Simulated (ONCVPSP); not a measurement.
**How hard is this potassium (K) ONCV potential?**

* Element: K
* Generator: ONCVPSP 4.0.1
* Type: optimised norm-conserving Vanderbilt (ONCV)
* Functional: LDA (Perdew-Zunger)
* Relativity: scalar-relativistic
* Frozen core: [Ne]
* Valence charge: 9
* Reference configuration: 3s2 3p6 (charge +1)
* Partial waves: 3s: rc 1.60 bohr, ncon 4, nbas 7, qcut 9.1 1/bohr, 2 projectors, debl 1.7 Ha; 3p: rc 1.90 bohr, ncon 3, nbas 8, qcut 7.3 1/bohr, 2 projectors, debl 0.9 Ha; d scattering state at 0.1 Ha: rc 1.60 bohr, ncon 4, nbas 8, qcut 5.5 1/bohr, local
* Local potential: the d channel
* Core correction: Teter function, fcfact 1.75, rcfact 1.35

In the p channel the program set the typed energies aside and used -0.918, 0.250 Ha. In the d channel the program set the typed energies aside and used 0.050 Ha.

Question: For each optimised wave give the share of its norm inside rc, the residual kinetic energy above qcut (Ha) and the cutoffs (Ha) for errors of 10, 1, 0.1 and 0.01 mHa per electron.

Answer:

| wave | norm inside rc | residual KE | 10 mHa | 1 mHa | 0.1 mHa | 0.01 mHa |
| --- | --- | --- | --- | --- | --- | --- |
| 3s | 0.783 | 5.5e-08 | 16.6 | 22.7 | 27.9 | 32.1 |
| s projector 2 | 0.107 | 1.7e-08 | 14.9 | 21.7 | 27.3 | 32.0 |
| 3p | 0.812 | 2.7e-09 | 9.2 | 12.7 | 15.8 | 18.5 |
| p projector 2 | 0.134 | 7.7e-09 | 8.4 | 11.8 | 14.9 | 17.4 |
| d projector 1 | 0.104 | 4.7e-03 | 13.1 | 40.1 | 87.5 | 102.7 |

The occupied waves need 23 Ha and 28 Ha for 1 and 0.1 mHa.

Timing: the ONCVPSP run behind this took 1.9 s (wall time) on one thread (processor not recorded).
